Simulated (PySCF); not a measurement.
BCl₂FGeH₂.
Z-matrix (Å and degrees, GFN2-xTB geometry), rows numbered from 1:
```
F 
Ge  1  1.7660
B   2  2.0554  1  102.90
Cl  3  1.6992  2  119.71  1   -96.55
Cl  3  1.6979  2  119.98  1    80.81
H   2  1.5066  1   99.85  3  -123.64
H   2  1.5065  1   99.46  3   124.50
```

The closed-shell SCF was solved with PySCF and density fitting under several settings on one GFN2-xTB geometry (grid level 2 and gas phase unless stated).

```
           settings  basis functions  SCF cycles      E (Eh)  HOMO (eV)  LUMO (eV)  dipole (D)
      PBE0/pcSseg-1              133          12  -3122.4323      -8.62      -2.66        2.56
CAM-B3LYP/def2-SVPD              151          11  -3122.8785      -9.96      -1.57        2.73
```

Problem. Estimate the row for these settings: PBE0/6-311G**.

Solution. 
```tsv
settings	basis functions	SCF cycles	E (Eh)	HOMO (eV)	LUMO (eV)	dipole (D)
PBE0/6-311G**	144	12	-3122.7141	-8.58	-2.67	2.60
```

Problem. Over all rows, what range does the HOMO–LUMO gap span?

Solution. From 5.91 eV (PBE0/6-311G**) to 8.39 eV (CAM-B3LYP/def2-SVPD). The functional of the narrowest has 25 % exact exchange, that of the widest range-separated exact exchange.

Problem. Compare two rows with the functional PBE0: PBE0/6-311G** and PBE0/pcSseg-1. Which energy is lower, and by how much?

Solution. PBE0/6-311G** (144 functions) lies 0.2818 Eh or 177 kcal/mol below PBE0/pcSseg-1 (133 functions).

Cycle counts include a coarse-grid stage where the run had one. All basis functions are spherical, in the Pople sets too.

One conformer stands for the species.

Wall times with 7 atoms in the input: PBE0/6-311G** NMR shielding, 18 s on one thread of Intel Xeon at 2.7 GHz; TDDFT CAM-B3LYP/def2-SVPD, 19 s on one thread of Arm Neoverse V2; PBE0/pcSseg-1 NMR shielding, 23 s on one thread of Intel Xeon at 2.7 GHz. This isn't a like-for-like benchmark. The hosts were shared, so the times are rough.
